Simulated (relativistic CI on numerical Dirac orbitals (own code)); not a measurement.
Calculated levels, No⁶²⁺

Calculated at this level of theory: Dirac-Coulomb-Breit CI, KLI orbitals optimised for each configuration, model QED (radiative potential, 1s self-energy scaled to tabulated hydrogen-like ionisation energies), unscaled Slater integrals (own radial code, finite nucleus).

Configuration list (outside the closed core [Ar] 3d10): 4s²4p⁶4d⁴, 4s²4p⁶4d³4f, 4s²4p⁵4d⁵, 4s4p⁶4d⁵, 4s4p⁶4d⁴4f, 4s²4p⁶4d²4f5s, 4s²4p⁶4d³5s, 4s²4p⁶4d³5p, 4s²4p⁶4d³5d, 4s²4p⁶4d²5s5p, 4s²4p⁶4d³5g, 4p⁶4d⁶, 4p⁵4d⁷, 4s²4p⁶4d²5s², 4s²4p⁶4d4f5s², 4s4p⁶4d²4f5s², 4s²4p⁶4d5s²5p. Double excitations out of closed p, d and f shells are left out; levels of such configurations are missing from the list, as are those of other unlisted configurations, and high levels can miss mixing partners.

The lowest level is 4s²4p⁶4d⁴ ³P0, with 62 % of that term; Hund's rules for 4s²4p⁶4d⁴ give ⁵D with J = 0, of which the calculation keeps J, while another term leads.

```csv
No.,Configuration,Term,J,E (eV),%,Next component (%),Lifetime (s),jj configuration (%)
1,4s²4p⁶4d⁴,³P,0,0.000,62,22 ⁵D,,4d3/2^4 (100)
2,4s²4p⁶4d⁴,⁵D,1,92.707,52,48 ³P,1.05e-07,4d3/2^3 4d5/2 (100)
3,4s²4p⁶4d⁴,³F,4,100.838,27,27 ¹G,,4d3/2^3 4d5/2 (100)
4,4s²4p⁶4d⁴,⁵D,2,103.329,23,21 ¹D,4.06e-05,4d3/2^3 4d5/2 (99)
5,4s²4p⁶4d⁴,³F,3,105.135,32,20 ³G,3.37e-03,4d3/2^3 4d5/2 (99)
6,4s²4p⁶4d⁴,⁵D,2,190.668,61,15 ³P,6.49e-08,4d3/2^2 4d5/2^2 (99)
7,4s²4p⁶4d⁴,⁵D,0,191.062,68,25 ¹S,5.04e-08,4d3/2^2 4d5/2^2 (100)
8,4s²4p⁶4d⁴,³H,4,193.419,41,31 ⁵D,1.05e-07,4d3/2^2 4d5/2^2 (100)
9,4s²4p⁶4d⁴,⁵D,3,194.413,47,26 ³G,1.06e-07,4d3/2^2 4d5/2^2 (99)
10,4s²4p⁶4d⁴,³H,5,196.953,65,35 ³G,2.22e-07,4d3/2^2 4d5/2^2 (100)
11,4s²4p⁶4d⁴,¹I,6,199.213,57,43 ³H,2.21e-04,4d3/2^2 4d5/2^2 (100)
12,4s²4p⁶4d⁴,³D,1,200.366,47,37 ³P,1.21e-07,4d3/2^2 4d5/2^2 (99)
13,4s²4p⁶4d⁴,³F,3,201.709,45,24 ³G,1.75e-07,4d3/2^2 4d5/2^2 (100)
14,4s²4p⁶4d⁴,³G,4,202.880,50,42 ¹G,5.66e-07,4d3/2^2 4d5/2^2 (100)
15,4s²4p⁶4d⁴,³F,2,203.852,34,29 ³P,3.59e-07,4d3/2^2 4d5/2^2 (99)
16,4s²4p⁶4d⁴,³F,2,211.983,55,27 ³P,1.12e-07,4d3/2^2 4d5/2^2 (99)
17,4s²4p⁶4d⁴,³F,4,215.271,64,31 ¹G,4.05e-07,4d3/2^2 4d5/2^2 (100)
18,4s²4p⁶4d⁴,¹D,2,223.994,54,22 ³P,2.30e-06,4d3/2^2 4d5/2^2 (99)
19,4s²4p⁶4d⁴,¹S,0,235.581,60,39 ³P,5.61e-07,4d3/2^2 4d5/2^2 (98)
20,4s²4p⁶4d⁴,⁵D,4,291.768,44,23 ³H,5.55e-08,4d3/2 4d5/2^3 (99)
21,4s²4p⁶4d⁴,⁵D,3,292.330,39,38 ³F,5.01e-08,4d3/2 4d5/2^3 (99)
22,4s²4p⁶4d⁴,³D,1,295.576,41,31 ³P,4.23e-08,4d3/2 4d5/2^3 (99)
23,4s²4p⁶4d⁴,³G,5,297.085,65,35 ³H,9.89e-08,4d3/2 4d5/2^3 (100)
24,4s²4p⁶4d⁴,³H,6,297.601,57,43 ¹I,1.22e-07,4d3/2 4d5/2^3 (100)
25,4s²4p⁶4d⁴,³F,2,301.982,45,35 ³P,6.70e-08,4d3/2 4d5/2^3 (99)
26,4s²4p⁶4d⁴,³D,3,303.252,37,28 ¹F,8.76e-08,4d3/2 4d5/2^3 (100)
27,4s²4p⁶4d⁴,¹S,0,307.559,62,32 ³P,1.14e-07,4d3/2 4d5/2^3 (97)
28,4s²4p⁶4d⁴,³P,1,312.634,85,12 ³D,7.40e-08,4d3/2 4d5/2^3 (100)
29,4s²4p⁶4d⁴,³F,3,312.935,62,34 ¹F,1.00e-07,4d3/2 4d5/2^3 (100)
30,4s²4p⁶4d⁴,¹G,4,313.274,60,25 ³F,1.03e-07,4d3/2 4d5/2^3 (99)
31,4s²4p⁶4d⁴,¹D,2,315.062,50,27 ³P,1.06e-07,4d3/2 4d5/2^3 (98)
32,4s²4p⁵4d⁵,³F°,4,368.022,30,26 ⁵D°,3.47e-11,4p3/2^3 4d5/2 (98)
33,4s²4p⁵4d⁵,³P°,2,372.138,23,18 ³D°,3.30e-11,4p3/2^3 4d5/2 (98)
34,4s²4p⁵4d⁵,³D°,3,380.201,30,17 ⁵P°,3.15e-11,4p3/2^3 4d5/2 (98)
35,4s²4p⁵4d⁵,³D°,1,386.171,26,14 ³P°,1.79e-12,4p3/2^3 4d5/2 (70)
36,4s²4p⁶4d⁴,³F,4,396.948,45,20 ¹G,4.26e-08,4d5/2^4 (100)
37,4s²4p⁶4d⁴,³P,2,402.730,28,28 ¹D,4.20e-08,4d5/2^4 (99)
38,4s²4p⁶4d³4f,³H°,4,409.549,41,29 ⁵I°,1.22e-10,4d3/2^3 4f5/2 (98)
39,4s²4p⁶4d³4f,³F°,2,413.374,38,17 ³D°,1.34e-10,4d3/2^3 4f5/2 (98)
40,4s²4p⁶4d⁴,³P,0,417.891,59,36 ¹S,3.77e-08,4d5/2^4 (99)
41,4s²4p⁶4d³4f,³G°,3,421.010,39,22 ⁵H°,1.35e-10,4d3/2^3 4f5/2 (97)
42,4s²4p⁶4d³4f,³P°,2,445.160,19,17 ³D°,6.54e-12,4d3/2^3 4f7/2 (79)
43,4s²4p⁶4d³4f,³H°,5,449.105,23,16 ³G°,7.58e-12,4d3/2^3 4f7/2 (84)
44,4s²4p⁶4d³4f,³F°,3,452.546,18,16 ³D°,9.68e-12,4d3/2^3 4f7/2 (74)
45,4s²4p⁶4d³4f,³G°,4,453.249,15,11 ³F°,1.46e-11,4d3/2^3 4f7/2 (58)
```

Energies count from the lowest computed level; ° marks odd parity; lifetimes are radiative, by E1, M1, E2, M2, E3 decay to levels of this space only; some are left blank where a channel outside the calculation adds to the decay or the decay crosses a small, uncertain gap. Filled j subshells are mostly left out of the jj labels.

The mean weight of the leading LS term, summed over parents, in these 45 levels is 45 %, and that of the leading jj configuration (from the same eigenvectors) 96 %, so jj coupling describes them better and the LS labels are nominal.

At this charge energies of transitions that change n are usually good to better than 1 %, and those within a shell (Δn = 0) to a few per cent.

LS names give the leading component of a level, which can be under half, so a name can repeat, a term be missing and a line seem to break the LS rules.

Time and hardware: the calculation behind this needed 1.5 s on one thread of Arm Neoverse V2. The host was shared with other jobs.
